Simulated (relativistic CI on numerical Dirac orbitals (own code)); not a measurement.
Electric-dipole lines of Sg LXXXVII

Calculated at this level of theory: Dirac-Coulomb-Breit CI, separate exchange-only KLI orbitals for each configuration, model QED (radiative potential, 1s self-energy scaled to tabulated hydrogen-like ionisation energies), unscaled Slater integrals (own radial code, finite nucleus).

CI space (outside the closed core [Ne]): 3s²3p⁶3d², 3s²3p⁵3d³, 3s3p⁶3d³, 3s²3p⁶3d4s, 3s²3p⁶3d4p, 3s²3p⁶3d4d, 3s²3p⁵3d²4s, 3s²3p⁶3d4f, 3s²3p⁵3d²4p, 3s²3p⁶4s², 3s²3p⁵3d²4d, 3s²3p⁶4s4p, 3s²3p⁶3d5s, 3s3p⁶3d²4s, 3s²3p⁶3d5p, 3s²3p⁶4p4d, 3s²3p⁶3d5d, 3s3p⁶3d²4p, 3s²3p⁶3d5f, 3s²3p⁶3d5g, 3s²3p⁶3d6p, 3s²3p⁶3d6f, 3p⁶3d⁴, 3p⁵3d⁵, 3p⁵3d⁴4s, 3s²3p⁶4s4d, 3s²3p⁵4s²4d, 3s²3p⁶4p², 3s²3p⁵4s4p², 3p⁶3d³4s, 3p⁵3d³4s², 3s3p⁶3d4s², 3s3p⁶4s²4p, 3s3p⁶4s²4d. Double excitations out of closed p, d and f shells are left out; levels of such configurations are missing from the list, as are those of other unlisted configurations, and high levels can miss mixing partners. These lack a partner that the ground configuration has and come out too high: 3s²3p⁵3d²4p, 3s²3p⁵3d²4d.

```
λ vac (Å)                Lower                   Upper   A (s⁻¹)  E lower (eV)  E upper (eV)
   1.9383    3s²3p⁶3d² ³P0 [2]  3s²3p⁵3d²4d ³D°1 [391]  9.11e+14         41.22       6437.71
   1.9386    3s²3p⁶3d² ³F2 [1]  3s²3p⁵3d²4d ³F°2 [367]  8.82e+14          0.00       6395.57
   1.9386    3s²3p⁶3d² ³F2 [1]  3s²3p⁵3d²4d ³G°3 [366]  5.14e+14          0.00       6395.54
   1.9396    3s²3p⁶3d² ³F2 [1]  3s²3p⁵3d²4d ³G°3 [363]  3.25e+14          0.00       6392.29
   2.0175    3s²3p⁶3d² ³F2 [1]   3s²3p⁶3d4f ³G°3 [319]  1.54e+15          0.00       6145.55
   2.0220    3s²3p⁶3d² ³F2 [1]   3s²3p⁶3d4f ³F°2 [318]  6.74e+14          0.00       6131.79
   2.0274    3s²3p⁶3d² ³P0 [2]   3s²3p⁶3d4f ³D°1 [320]  9.55e+14         41.22       6156.59
   2.1378    3s²3p⁶3d² ³F3 [3]   3s²3p⁶3d4f ³G°4 [321]  8.31e+14        396.02       6195.57
   2.1418    3s²3p⁶3d² ³P2 [4]   3s²3p⁶3d4f ³F°3 [322]  7.55e+14        412.73       6201.53
   2.1422    3s²3p⁶3d² ¹G4 [5]   3s²3p⁶3d4f ³H°5 [323]  8.48e+14        417.26       6205.03
   2.1425    3s²3p⁶3d² ³P1 [6]   3s²3p⁶3d4f ³P°2 [325]  7.36e+14        422.77       6209.55
   2.4476    3s²3p⁶3d² ³F2 [1]  3s²3p⁵3d²4s ³G°3 [171]  2.07e+14          0.00       5065.45
   4.6889    3s²3p⁶3d² ³F2 [1]     3s²3p⁵3d³ ³D°1 [83]  1.20e+14          0.00       2644.20
   4.7187    3s²3p⁶3d² ¹G4 [5]     3s²3p⁵3d³ ¹F°3 [97]  9.28e+13        417.26       3044.75
   4.7336    3s²3p⁶3d² ³F3 [3]     3s²3p⁵3d³ ³D°2 [92]  9.00e+13        396.02       3015.26
   4.7414    3s²3p⁶3d² ¹G4 [5]     3s²3p⁵3d³ ¹G°4 [94]  1.07e+14        417.26       3032.20
   4.7572   3s²3p⁶3d² ³F4 [11]    3s²3p⁵3d³ ³G°5 [120]  8.22e+13        804.33       3410.55
   4.8954  3s²3p⁵3d³ ³H°6 [16]      3s3p⁶3d³ ³G5 [111]  9.13e+13        841.73       3374.42
   13.584    3s²3p⁶3d² ¹G4 [5]     3s²3p⁵3d³ ¹G°4 [65]  7.59e+12        417.26       1329.96
   13.603    3s²3p⁶3d² ³F2 [1]     3s²3p⁵3d³ ³G°3 [31]  6.35e+12          0.00        911.44
```

Terms are leading LS components. Brackets give the number of a level in order of energy, since labels repeat. The list gives strong lines, with weight on those to low levels, without lines whose two gauges differ by over a factor of 2.5, among the lowest 400 of 2019 levels, so that lines to higher ones, which can be the strongest, are missing. Levels whose partners in the same complex of configurations lie outside the list can be far off, and so can their lines. Rates are taken at the computed energies, electric ones in the length gauge.

At this charge energies of transitions that change n are usually good to better than 1 %, and those within a shell (Δn = 0) to a few per cent.

LS names give the leading component of a level, which can be under half, so a name can repeat, a term be missing and a line seem to break the LS rules.

The run behind this took 5.2 s of wall time on one thread of Intel Xeon Platinum 8259CL (Skylake/Cascade Lake). The host was shared with other jobs.
